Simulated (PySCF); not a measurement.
Mapped SMILES: `[CH3:1][c:2]1[n:3][n:4][cH:5][n:6]1[C:7]([CH3:8])([CH3:9])[CH3:10]`. Hydrogens are named by the atom that carries them.

One conformer, isolated molecule, non-relativistic, fast rotation and ring inversion assumed for equivalent nuclei. Coordinates at the GFN2-xTB level; shielding tensors at PBE0/pcSseg-1 (GIAO); PySCF.

**Question.** Predict the 2D correlation tables (HSQC, COSY, HMBC).

**Answer.** 

HSQC (one-bond C–H):
```
                       δH                δC
             7.76 (H(C5))        143.8 (C5)
             2.71 (H(C1))         17.3 (C1)
1.59 (H(C8)/H(C9)/H(C10))  31.9 (C8/C9/C10)
```

HMBC (two and three bonds, from the bond graph):
```
                       δH                           δC
             7.76 (H(C5))        152.3 (C2), 53.4 (C7)
             2.71 (H(C1))                   152.3 (C2)
1.59 (H(C8)/H(C9)/H(C10))  53.4 (C7), 31.9 (C8/C9/C10)
```

No COSY cross peaks are expected.

References, each an isolated molecule treated in the same way: ¹H (σ = 31.72 ppm), ¹³C (σ = 186.93 ppm) vs TMS.

Short H···H contacts in this conformer between protons four or more bonds apart (candidates for NOE cross peaks, intensity ∝ r⁻⁶): H(C1)···H(C8) 2.20 Å, H(C5)···H(C9) 2.24 Å.

Shifts are as computed. Against solution values, carbons near 30 ppm lie about +3 ppm off and those near 130 ppm about +5 ppm. Of 1211 compounds with measured shifts, 218 miss one by over three times the rms of a fit or turn the order of signals round; such compounds aren't used in these exercises.

The PBE0/pcSseg-1 NMR shielding run behind this (23 atoms in its input) took 52 s on one thread (processor not recorded).
